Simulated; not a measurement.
Program: an electronic-structure code.

Input file:

```yaml
crystal:
  periodic: [false, false, false]
  atoms:
    - { symbol: Mg, position_ang: [-0.507007, -0.093117, -1.093893] }
    - { symbol: Si, position_ang: [0.772092, 2.096319, -1.622107] }
    - { symbol: Cl, position_ang: [-1.892425, -1.781507, -1.624527] }
    - { symbol: H, position_ang: [0.60939, 0.001649, 1.344027] }
    - { symbol: O, position_ang: [-0.013708, -0.564117, 0.864644] }
    - { symbol: C, position_ang: [-0.463662, -1.662739, 1.682366] }
    - { symbol: H, position_ang: [1.932162, 2.32145, -0.684227] }
    - { symbol: H, position_ang: [-0.062106, 3.340731, -1.485235] }
    - { symbol: H, position_ang: [1.379483, 2.163654, -2.994204] }
    - { symbol: H, position_ang: [0.391671, -2.276963, 2.005404] }
    - { symbol: H, position_ang: [-1.131908, -2.258395, 1.048038] }
    - { symbol: H, position_ang: [-1.013982, -1.286965, 2.559814] }
magnetization:
  spin_polarized: true
basis:
  gaussian: { orbitals: def2-SVP }
hamiltonian:
  xc: b3lyp
neb:
  order_check: false
  images: 7
  f_tol: 0.05
  max_iterations: 8
  spring: 50.0
  final_atoms:
    - { symbol: Mg, position_ang: [-1.08483284, -1.03109027, -1.21759182] }
    - { symbol: Si, position_ang: [0.81422336, 1.52517779, -0.84797733] }
    - { symbol: Cl, position_ang: [-2.11623427, -1.76702371, -3.02634476] }
    - { symbol: H, position_ang: [-0.05244322, 0.71893731, -1.7974054] }
    - { symbol: O, position_ang: [-0.42096884, -0.77569544, 0.43054354] }
    - { symbol: C, position_ang: [-0.16075809, -0.98015198, 1.7767998] }
    - { symbol: H, position_ang: [1.93744623, 0.69396591, -0.35224331] }
    - { symbol: H, position_ang: [-0.02518849, 2.11874963, 0.22007148] }
    - { symbol: H, position_ang: [1.34478652, 2.60840278, -1.72726671] }
    - { symbol: H, position_ang: [0.88897073, -0.72172715, 2.03049562] }
    - { symbol: H, position_ang: [-0.31466596, -2.03438997, 2.08732078] }
    - { symbol: H, position_ang: [-0.81033512, -0.35515489, 2.42369813] }
  initial_path: idpp
  relax_end_points: true
```

Launched with:

```bash
$ dft run input.yaml --threads 4 --pin off --max-ram 5120MiB --backend cpu --events-out ev --progress --plain --runs-dir out
```

Problem. Does this input run?

Solution. The program refused the input.

```
Error: invalid value for `basis.gaussian`: such a run doesn't read neb.relax_end_points; remove what it names
```

The B3LYP/def2-SVP path search behind this (12 atoms in its input) lasted 0.03 s of wall time on 4 threads of Arm Neoverse N1. The host was shared with other jobs. The program was a development build.
